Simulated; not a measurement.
Isolated molecules relaxed with PBE0-D4/def2-TZVP; ΔE leaves out vibrations. CCSD(T)/CBS is the MP2 limit (def2-TZVPP, def2-QZVPP) plus CCSD(T) − MP2 in def2-TZVPP, frozen cores. This one scheme is used for every species. DFT in def2-TZVPP. One conformer a species, not always the lowest.

`O[Si@H](Cl)C[Si@@H](O)F` + HCl → `O[SiH](Cl)CCl` + `O[SiH2]F`  (substitution at a C–Si bond)

`O[Si@H](Cl)C[Si@@H](O)F`:

Z-matrix (Å, degrees):
```
Si
F 1 1.612
C 1 1.846 2 107.6
O 1 1.632 2 109.1 3 117.2
H 1 1.479 2 105.4 3 -123.1
Si 3 1.860 1 114.8 2 -36.5
H 3 1.095 1 108.8 2 -159.3
H 3 1.097 1 108.1 2 84.3
H 4 0.958 1 118.8 2 71.6
O 6 1.630 3 111.8 1 59.3
Cl 6 2.065 3 106.7 1 -62.3
H 6 1.475 3 113.6 1 179.6
H 10 0.962 6 116.4 3 -48.2
```

HCl:

```xyz
2

Cl   -0.111   -0.393    0.492
H     0.111    0.393   -0.492
```

`O[SiH](Cl)CCl`:

Z-matrix (Å, degrees):
```
Si
Cl 1 2.051
C 1 1.876 2 107.3
O 1 1.628 2 111.8 3 -121.4
H 1 1.476 2 108.4 3 120.8
Cl 3 1.787 1 108.7 2 -72.4
H 3 1.091 1 111.2 2 169.6
H 3 1.090 1 112.6 2 47.0
H 4 0.961 1 116.5 2 70.6
```

`O[SiH2]F`:

```xyz
6

O    -0.570   -1.043    0.455
Si   -0.005    0.380   -0.103
F     0.532    0.234   -1.599
H     0.052   -1.741    0.663
H    -1.153    1.306   -0.114
H     1.144    0.865    0.697
```

```csv
species,r2SCAN-D4 energy (Eh)
`O[Si@H](Cl)C[Si@@H](O)F`,-1331.40278
HCl,-460.78592
`O[SiH](Cl)CCl`,-1325.68704
`O[SiH2]F`,-466.46153
```

Problem. Work out ΔE.

Solution. ΔE = (-1325.68704) + (-466.46153) − (-1331.40278) − (-460.78592) = 0.04013 Eh = +1.09 eV. CCSD(T)/CBS gives +1.06 eV.

Largest T1 diagnostic among the species: 0.011.

In def2-TZVPP, CCSD(T) changes the Hartree–Fock value by +0.16 eV (the triples alone add +0.01 eV) and MP2 changes it by +0.18 eV. The D4 term adds +0.09 eV with B3LYP and +0.05 eV with PBE0; it sums over pairs of atoms, weighted by their polarisabilities, and B3LYP, whose exchange is more repulsive, gets the larger term.

B3LYP here is the variant with VWN-RPA as its local correlation; programs differ in this.

Wall times of runs on species here (2 to 13 atoms): CCSD(T)/def2-QZVPP single point, 0.95 s on 2 threads; PBE0-D4/def2-TZVPP single point (4 runs), 0.2 to 6.5 s each on 2 to 4 threads, plus one NVIDIA H100 GPU for one of the runs; CCSD(T)/def2-TZVPP single point (4 runs), 0.25 s to 3.4 min each on 2 to 4 threads, plus one NVIDIA H100 GPU for one of the runs; PBE0-D4/def2-TZVP vibrational analysis (2 runs), 1.5 to 38 s each on 2 threads. They ran on AMD EPYC 7R13 or Arm Neoverse N1 (where recorded). Some hosts and some GPUs were shared with other jobs. The program was a development build.
